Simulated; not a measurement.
Results of a calculation; reference values are marked as such.
Fm LXXXIII, configuration [Ar] (the NIST ground configuration). Level of theory: Dirac Kohn-Sham, relativistic LDA (MacDonald-Vosko exchange, VWN5 correlation), spin-unpolarised, spherical densities, finite nucleus; Fermi nuclear charge, rms radius 5.89 fm (estimated from 0.836 A^(1/3) + 0.57 fm) (a radial shooting solver on a logarithmic mesh with Libxc functionals).

Unscreened Slater integrals over Kohn-Sham orbitals (cm^-1). Large and small components are both included. Empty in this configuration: 3d3/2.

| integral | value |
|---|---|
| F0(3p3/2,3p3/2) | 1504900 |
| F2(3p3/2,3p3/2) | 738650 |
| F0(3p3/2,3p1/2) | 1603800 |
| G2(3p3/2,3p1/2) | 714200 |
| F0(3p3/2,3s1/2) | 1549100 |
| G1(3p3/2,3s1/2) | 982840 |
| F0(3p3/2,2p3/2) | 1995000 |
| F2(3p3/2,2p3/2) | 535830 |
| G0(3p3/2,2p3/2) | 219610 |
| G2(3p3/2,2p3/2) | 239480 |
| F0(3p3/2,3d3/2) | 1605900 |
| F2(3p3/2,3d3/2) | 740890 |
| G1(3p3/2,3d3/2) | 726330 |
| G3(3p3/2,3d3/2) | 495310 |
| F0(3p1/2,3p1/2) | 1737300 |
| F0(3p1/2,3s1/2) | 1661600 |
| G1(3p1/2,3s1/2) | 994410 |
| F0(3p1/2,2p3/2) | 2238800 |
| G2(3p1/2,2p3/2) | 255760 |
| F0(3p1/2,3d3/2) | 1738300 |
| G1(3p1/2,3d3/2) | 948990 |
| F0(3s1/2,3s1/2) | 1603200 |
| F0(3s1/2,2p3/2) | 2077000 |
| G1(3s1/2,2p3/2) | 219820 |
| F0(3s1/2,3d3/2) | 1666400 |
| G2(3s1/2,3d3/2) | 657270 |
| F0(2p3/2,2p3/2) | 3958600 |
| F2(2p3/2,2p3/2) | 1876500 |
| F0(2p3/2,3d3/2) | 2242200 |
| F2(2p3/2,3d3/2) | 755240 |
| G1(2p3/2,3d3/2) | 675600 |
| G3(2p3/2,3d3/2) | 389930 |
| F0(3d3/2,3d3/2) | 1784700 |
| F2(3d3/2,3d3/2) | 913500 |

Time and hardware: the run behind this needed 0.05 s on one thread (processor not recorded).
